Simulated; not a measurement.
Start from `C[O][Ga]([CH3])[SH]` and change one atom or group to get `[CH3][Ga]([SH])[CH2]F`.

PBE0-D4/def2-TZVP geometries, multiplicity 1. Each molecule was computed in one conformer, which needn't be the lowest.

Scalar relativity is left out up to krypton.

```json
{"property": "HOMO energy (B3LYP/def2-TZVPP) / eV", "`C[O][Ga]([CH3])[SH]`": "-7.09"}
{"property": "HOMO energy (PBE/def2-TZVPP) / eV", "`C[O][Ga]([CH3])[SH]`": "-6.02"}
{"property": "size of the dipole moment (PBE/def2-TZVPP) / D", "`C[O][Ga]([CH3])[SH]`": "2.08"}
{"property": "size of the dipole moment (B3LYP/def2-TZVPP) / D", "`C[O][Ga]([CH3])[SH]`": "2.16"}
{"property": "HOMO–LUMO gap (PBE/def2-TZVPP) / eV", "`C[O][Ga]([CH3])[SH]`": "4.88"}
{"property": "HOMO–LUMO gap (PBE0/def2-TZVPP) / eV", "`C[O][Ga]([CH3])[SH]`": "6.98"}
```

Question: What does the change do to each property? (Estimate.)

Answer: The calculation gave: 
| property | `[CH3][Ga]([SH])[CH2]F` | shift |
| --- | --- | --- |
| HOMO energy (B3LYP/def2-TZVPP) / eV | -7.33 | -0.24 |
| HOMO energy (PBE/def2-TZVPP) / eV | -6.38 | -0.36 |
| size of the dipole moment (PBE/def2-TZVPP) / D | 1.03 | -1.05 |
| size of the dipole moment (B3LYP/def2-TZVPP) / D | 1.07 | -1.09 |
| HOMO–LUMO gap (PBE/def2-TZVPP) / eV | 4.73 | -0.15 |
| HOMO–LUMO gap (PBE0/def2-TZVPP) / eV | 6.71 | -0.27 |

With PBE0 the HOMO falls by 0.23 eV and the LUMO falls by 0.50 eV, so the gap narrows by about 0.27 eV. PBE moves the HOMO by -0.36 eV and ωB97M-V by -0.22 eV. Dipoles are sizes alone; their direction can turn.

B3LYP here is the variant with VWN-RPA as its local correlation; programs differ in this.

Positive LUMOs are unbound, so they and the gaps depend on the basis.

Wall-clock times of runs on species here (11 to 12 atoms): PBE0-D4/def2-TZVPP single point (2 runs), 3.7 to 18 s each on 2 to 4 threads, plus one NVIDIA H100 GPU for one of the runs; PBE0-D4/def2-TZVP vibrational analysis, 3.4 min on one NVIDIA H100 GPU, with 2 threads. The processor was Arm Neoverse V2 (where recorded). Some hosts and some GPUs were shared with other jobs. The program was a development build.
